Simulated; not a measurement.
Q: Species: the radium ion Ra25.875+. Configuration: [Kr] 4d10 4f(up 7, down 6.125) 5s2 5p1 (fractional occupations, a model configuration). Calculated with a radial shooting solver on a logarithmic mesh with Libxc functionals: scalar-relativistic Kohn-Sham, PBE, spin-polarised, spherical densities, finite nucleus; open shells are filled with parallel spins first (spin-orbit coupling, left out, can overturn this in heavy ions); Fermi nuclear charge, rms radius 5.7211 fm. Some entries of the table are withheld. Estimate them.

| orbital | occ. | eigenvalue (hartree) | r(max) (bohr) | <1/r> (bohr^-1) |
|---|---|---|---|---|
| 1s up | 1 | -3852.483 | 0.008785 | 113.5 |
| 1s down | 1 | -3852.472 | 0.008785 | 113.5 |
| 2s up | 1 | -729.1116 | 0.05165 | 26.73 |
| 2s down | 1 | -729.1045 | 0.05165 | 26.73 |
| 2p up | 3 | -618.7731 | 0.04363 | 22.83 |
| 2p down | 3 | -618.7630 | 0.04363 | 22.83 |
| 3s up | 1 | -199.7219 | 0.1458 | 9.895 |
| 3s down | 1 | -199.6798 | 0.1458 | 9.896 |
| 3p up | 3 | -168.6833 | 0.1474 | 8.787 |
| 3p down | 3 | -168.6387 | 0.1474 | 8.788 |
| 3d up | 5 | -139.8937 | 0.1202 | 8.195 |
| 3d down | 5 | -139.8577 | 0.1202 | 8.196 |
| 4s up | 1 | -67.19778 | 0.3245 | 4.338 |
| 4s down | 1 | -67.13047 | 0.3245 | 4.337 |
| 4p up | 3 | -56.91216 | 0.3440 | 3.870 |
| 4p down | 3 | -56.84638 | 0.3441 | 3.870 |
| 4d up | 5 | -45.95246 | (1) | 3.517 |
| 4d down | 5 | -45.88490 | (2) | 3.517 |
| 4f up | 7 | -34.17750 | 0.3014 | 3.200 |
| 4f down | 6.125 | -34.10294 | 0.3014 | 3.201 |
| 5s up | 1 | -30.74706 | (3) | 2.115 |
| 5s down | 1 | -30.63313 | (4) | 2.116 |
| 5p up | 1 | (5) | 0.7080 | 1.914 |
| 5p down | 0 | (6) | 0.7079 | 1.913 |

A: 
(1) 4d up r(max) (bohr): 0.3465
(2) 4d down r(max) (bohr): 0.3466
(3) 5s up r(max) (bohr): 0.6541
(4) 5s down r(max) (bohr): 0.6537
(5) 5p up eigenvalue (hartree): -27.07326
(6) 5p down eigenvalue (hartree): -26.95952

Timing: the run behind this took 0.25 s of wall time on one thread (processor not recorded).
